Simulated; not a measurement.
Born–Oppenheimer molecular dynamics of C$_{3}$H$_{11}$NOSi (17 atoms, charge 0, multiplicity 1). It starts from a relaxed structure.

Computed with UKS LDA/STO-3G.

```
ensemble        : NVT, Nosé–Hoover chain
time step       : 0.5 fs
steps asked     : 150
set temperature : 200 K
thermostat      : time constant 1 fs, chain length 1
seed            : 768044
```

First frame:

```xyz
17
Properties=species:S:1:pos:R:3
C 2.117 0.761 1.114
N 0.654 0.657 0.789
C 0.368 -0.710 0.259
O 1.236 -0.946 -0.909
Si -1.507 -0.805 -0.097
C -2.042 0.672 -1.097
H 2.767 0.408 0.285
H 2.358 1.813 1.348
H 2.322 0.141 2.006
H 0.501 1.310 -0.036
H 0.626 -1.419 1.087
H 1.049 -1.942 -1.100
H -2.238 -0.868 1.156
H -1.766 -2.026 -0.841
H -3.108 0.611 -1.354
H -1.472 0.741 -2.034
H -1.885 1.602 -0.534
```

(1) How far do the bonds stretch over the last three quarters of this one trajectory? (Pairs bonded in most of those frames.)

Results:

(1) 
| bond | mean (Å) | spread (Å) | shortest | longest |
| --- | --- | --- | --- | --- |
| C1–N2 | 1.505 | 0.012 | 1.48 | 1.52 |
| C1–H7 | 1.113 | 0.029 | 1.06 | 1.17 |
| C1–H8 | 1.105 | 0.018 | 1.07 | 1.13 |
| C1–H9 | 1.110 | 0.031 | 1.06 | 1.17 |
| N2–C3 | 1.519 | 0.030 | 1.46 | 1.56 |
| N2–H10 | 1.066 | 0.009 | 1.05 | 1.09 |
| C3–O4 | 1.467 | 0.028 | 1.41 | 1.51 |
| C3–Si5 | 1.911 | 0.030 | 1.86 | 1.97 |
| C3–H11 | 1.119 | 0.004 | 1.11 | 1.13 |
| O4–H12 | 1.033 | 0.003 | 1.03 | 1.04 |
| Si5–C6 | 1.877 | 0.025 | 1.83 | 1.91 |
| Si5–H13 | 1.457 | 0.034 | 1.39 | 1.52 |
| Si5–H14 | 1.458 | 0.050 | 1.38 | 1.55 |
| C6–H15 | 1.101 | 0.015 | 1.07 | 1.13 |
| C6–H16 | 1.100 | 0.017 | 1.07 | 1.13 |
| C6–H17 | 1.100 | 0.004 | 1.09 | 1.11 |

Mean temperature of the second half: 200 K. The conserved energy stayed within 0.3 meV per atom of its start (net change 0.13 meV per atom), so the integration is sound. A run of 0.075 ps of so small a system gives no equilibrium averages. Limits of this set-up: minimal basis.

Run time: 8.8 min on 1 thread of Arm Neoverse V1 (shared host), peak memory 0.12 GiB.
